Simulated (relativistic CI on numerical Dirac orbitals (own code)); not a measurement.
# Calculated levels, Db56+

Computed by Dirac-Coulomb-Breit CI, separate exchange-only KLI orbitals for each configuration, a model potential for QED, unscaled Slater integrals (own radial code, finite nucleus).

Configurations in the expansion (outside the closed core [Ar] 3d10): 4s²4p⁶4d¹⁰4f³, 4s²4p⁶4d⁹4f⁴, 4s²4p⁵4d¹⁰4f⁴, 4s²4p⁶4d¹⁰4f²5s, 4s²4p⁶4d¹⁰4f²5p, 4s²4p⁴4d¹⁰4f⁵, 4s²4p⁶4d¹⁰4f5s², 4s4p⁶4d¹⁰4f⁴, 4s²4p⁶4d⁹4f³5s, 4s²4p⁶4d¹⁰4f5s5p, 4s²4p⁶4d¹⁰4f²5d, 4s²4p⁶4d⁹4f²5s², 4s²4p⁶4d¹⁰4f5s5d, 4s²4p⁶4d¹⁰4f5p², 4s²4p⁶4d⁹4f³5p, 4s²4p⁶4d¹⁰4f²5f, 4p⁶4d¹⁰4f⁵, 4s²4p⁶4d¹⁰4f²5g, 4s²4p⁶4d¹⁰4f5p5d, 4s²4p⁶4d¹⁰4f²6s, 4s²4p⁵4d¹⁰4f³5s, 4s²4p⁵4d¹⁰4f²5s², 4s²4p⁶4d¹⁰4f5d², 4s²4p⁶4d¹⁰4f²6p, 4s²4p⁶4d¹⁰4f²6d, 4s²4p⁶4d¹⁰4f²6g, 4s4p⁶4d¹⁰4f²5s², 4s²4p⁶4d¹⁰4f²7s, 4p⁶4d¹⁰4f⁴5s. Levels of other configurations are missing.

| No. | Configuration | Term | J | E (eV) | % | Landé g |
| --- | --- | --- | --- | --- | --- | --- |
| 41 | 4s²4p⁶4d¹⁰4f³ | ²F° | 7/2 | 120.632 | 62 | 1.111 |
| 42 | 4d⁹4f⁴(3H) | ⁴H | 9/2 | 365.463 | 21 | 0.952 |
| 43 | 4d⁹4f⁴(3H) | ⁴H | 7/2 | 368.057 | 21 | 0.844 |
| 44 | 4d⁹4f⁴(3H) | ⁴I | 11/2 | 370.791 | 20 | 0.946 |
| 45 | 4d⁹4f⁴(3H) | ⁴G | 5/2 | 371.529 | 23 | 0.765 |
| 46 | 4d⁹4f⁴(5I) | ⁶G | 3/2 | 372.985 | 33 | 0.565 |
| 47 | 4d⁹4f⁴(3F) | ⁴P | 1/2 | 374.169 | 36 | 1.682 |
| 48 | 4d⁹4f⁴(3H) | ⁴F | 3/2 | 375.942 | 19 | 0.972 |
| 49 | 4d⁹4f⁴(3H) | ²K | 13/2 | 376.118 | 21 | 0.950 |
| 50 | 4d⁹4f⁴(3F) | ⁴F | 5/2 | 377.188 | 17 | 1.116 |
| 51 | 4d⁹4f⁴(1D) | ²G | 9/2 | 379.913 | 18 | 1.027 |
| 52 | 4d⁹4f⁴(1D) | ²F | 7/2 | 384.246 | 16 | 1.077 |
| 53 | 4d⁹4f⁴(5I) | ⁶I | 11/2 | 391.352 | 26 | 1.085 |
| 54 | 4d⁹4f⁴(5I) | ⁶H | 9/2 | 394.739 | 18 | 1.138 |
| 55 | 4d⁹4f⁴(5I) | ⁶K | 13/2 | 394.978 | 25 | 1.066 |
| 56 | 4d⁹4f⁴(5I) | ⁴I | 9/2 | 396.130 | 31 | 0.955 |
| 57 | 4d⁹4f⁴(5F) | ⁶P | 3/2 | 396.947 | 30 | 1.813 |
| 58 | 4d⁹4f⁴(3F) | ⁴F | 7/2 | 397.274 | 20 | 1.202 |
| 59 | 4d⁹4f⁴(5G) | ⁶F | 5/2 | 397.511 | 25 | 1.291 |
| 60 | 4d⁹4f⁴(3P) | ⁴D | 5/2 | 397.917 | 17 | 1.159 |
| 61 | 4d⁹4f⁴(3H) | ⁴K | 15/2 | 398.301 | 22 | 1.057 |
| 62 | 4d⁹4f⁴(5I) | ⁴H | 7/2 | 398.796 | 24 | 0.900 |
| 63 | 4d⁹4f⁴(5I) | ⁴G | 5/2 | 399.487 | 23 | 0.838 |
| 64 | 4s²4p⁶4d⁹4f⁴ | ²I | 13/2 | 400.103 | 20 | 1.041 |
| 65 | 4d⁹4f⁴(5I) | ⁴K | 11/2 | 400.152 | 36 | 0.949 |
| 66 | 4d⁹4f⁴(3K) | ⁴H | 7/2 | 400.823 | 32 | 0.920 |
| 67 | 4d⁹4f⁴(3K) | ⁴L | 17/2 | 401.105 | 25 | 1.056 |
| 68 | 4d⁹4f⁴(3K) | ⁴M | 19/2 | 401.493 | 25 | 1.044 |
| 69 | 4d⁹4f⁴(1L) | ²N | 21/2 | 401.859 | 31 | 1.037 |
| 70 | 4d⁹4f⁴(5I) | ⁶G | 5/2 | 402.437 | 34 | 1.031 |
| 71 | 4d⁹4f⁴(5I) | ⁴L | 15/2 | 402.681 | 27 | 1.047 |
| 72 | 4d⁹4f⁴(3F) | ⁴G | 11/2 | 402.821 | 18 | 1.086 |
| 73 | 4d⁹4f⁴(3M) | ⁴L | 13/2 | 402.923 | 27 | 0.968 |
| 74 | 4d⁹4f⁴(3F) | ⁴D | 1/2 | 402.980 | 30 | 0.774 |
| 75 | 4d⁹4f⁴(3G) | ²H | 9/2 | 403.075 | 26 | 0.958 |
| 76 | 4s²4p⁶4d⁹4f⁴ | ²D | 3/2 | 403.214 | 20 | 0.991 |
| 77 | 4d⁹4f⁴(3P) | ⁴D | 7/2 | 403.269 | 24 | 1.251 |
| 78 | 4d⁹4f⁴(3K) | ⁴I | 15/2 | 403.644 | 20 | 1.062 |
| 79 | 4s²4p⁶4d⁹4f⁴ | ⁴F | 7/2 | 403.973 | 18 | 1.074 |
| 80 | 4s²4p⁶4d⁹4f⁴ | ⁴H | 11/2 | 404.224 | 20 | 1.052 |
| 81 | 4d⁹4f⁴(3F) | ⁴D | 5/2 | 404.372 | 19 | 1.124 |
| 82 | 4s²4p⁶4d⁹4f⁴ | ⁴D | 3/2 | 405.083 | 22 | 1.040 |
| 83 | 4d⁹4f⁴(5I) | ⁴L | 13/2 | 405.430 | 19 | 1.040 |
| 84 | 4d⁹4f⁴(3K) | ⁴H | 11/2 | 406.024 | 19 | 1.022 |
| 85 | 4d⁹4f⁴(3K) | ⁴H | 9/2 | 406.148 | 22 | 0.986 |

Energies count from the lowest computed level; ° marks odd parity. Percentages are summed over parent terms; the parents shown are those of the largest component, closed shells are left out there.

The mean weight of the leading LS term, summed over parents, in these 45 levels is 25 %, and that of the leading jj configuration (from the same eigenvectors) 93 %, so jj coupling describes them better and the LS labels are nominal.

At this charge energies of transitions that change n are usually good to better than 1 %, and those within a shell (Δn = 0) to a few per cent.

LS names give the leading component of a level, which can be under half, so a name can repeat, a term be missing and a line seem to break the LS rules.

The calculation behind this took 28 s (wall time) on one thread (processor not recorded).
